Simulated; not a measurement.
Question: The mean radii <r> (bohr) of the occupied orbitals of an atom or ion are listed with their occupations. All-electron calculation, Dirac Kohn-Sham, BLYP, spin-unpolarised, spherical densities, finite nucleus; Fermi nuclear charge, rms radius of each element as measured or else 0.836 A^(1/3) + 0.57 fm. Program: a radial shooting solver on a logarithmic mesh with Libxc functionals.

orbital     occ.      <r>
1s1/2          2  0.01201
2s1/2          2  0.04948
2p1/2          2  0.03950
2p3/2          4  0.05088
3s1/2          2   0.1294
3p1/2          2   0.1208
3p3/2          4   0.1412
3d3/2          4   0.1211
3d5/2          6   0.1270
4s1/2          2   0.2792
4p1/2          2   0.2760
4p3/2          4   0.3148
4d3/2          4   0.3084
4d5/2          6   0.3195
4f5/2          6   0.3022
4f7/2          8   0.3075
5s1/2          2   0.5674
5p1/2          2   0.5841
5p3/2          4   0.6657
5d3/2          4   0.7280
5d5/2          6   0.7560
6s1/2          2    1.256
6p1/2          2    1.402
6p3/2          4    1.693
5f5/2    5.14286    1.100
5f7/2    6.85714    1.147
7s1/2          1    3.494

Name the element and its charge. Open shells, if any, are shared by 2j + 1.

Answer: Z = 100, fermium, charge +1: Fm+ in [Rn] 5f12 7s1. The 1s radius gives Z: for a bare nucleus <r> = (2 gamma + 1)/(2Z) with gamma = sqrt(1 - (Z/c)^2), 0.01184 bohr for Z = 100, and screening makes it slightly larger (0.01201 here). The occupations add up to 99, and the charge is Z minus that.

Time and hardware: the calculation behind this needed 0.25 s on one thread (processor not recorded).
